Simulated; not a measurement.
Values are calculated unless marked as measured or tabulated.
Kinetic energies: the exact non-interacting value of the Kohn-Sham orbitals and orbital-free approximations, as 100 (|E| - |E exact|)/|E exact|, negative where the magnitude is too small. Species: No [Rn] 5f14 7s2; Tc [Kr] 4d5 5s2; Ba [Xe] 6s2. Level of theory: non-relativistic Kohn-Sham, PBE, spin-polarised, spherical densities, point nucleus (a radial shooting solver on a logarithmic mesh with Libxc functionals). Every spin shell is full or empty, so the densities are truly spherical. Functionals are evaluated on that one density, not self-consistently.

exact (hartree): No 32788.6; Tc 4204.49; Ba 7883.04
Thomas-Fermi: No -4.26; Tc -5.53; Ba -5.15
von Weizsacker: No -67.39; Tc -56.30; Ba -59.95
TF + vW: No +28.35; Tc +38.17; Ba +34.90
TF + vW/5: No +2.27; Tc +3.21; Ba +2.86
LC94: No +0.04; Tc +0.08; Ba +0.04
APBEK: No +0.06; Tc +0.14; Ba +0.08
revAPBEK: No +0.18; Tc +0.34; Ba +0.25
Perdew 92: No -0.63; Tc -0.66; Ba -0.69
Thakkar: No -0.84; Tc -0.51; Ba -0.64
Pearson: No -0.76; Tc -0.96; Ba -0.92
LKT: No +14.53; Tc +20.36; Ba +18.34
DePristo-Kress: No -0.19; Tc -0.06; Ba -0.14

Time and hardware: 3 timed runs behind this took 0.3 to 0.52 s of wall time each, on one thread (processor not recorded).
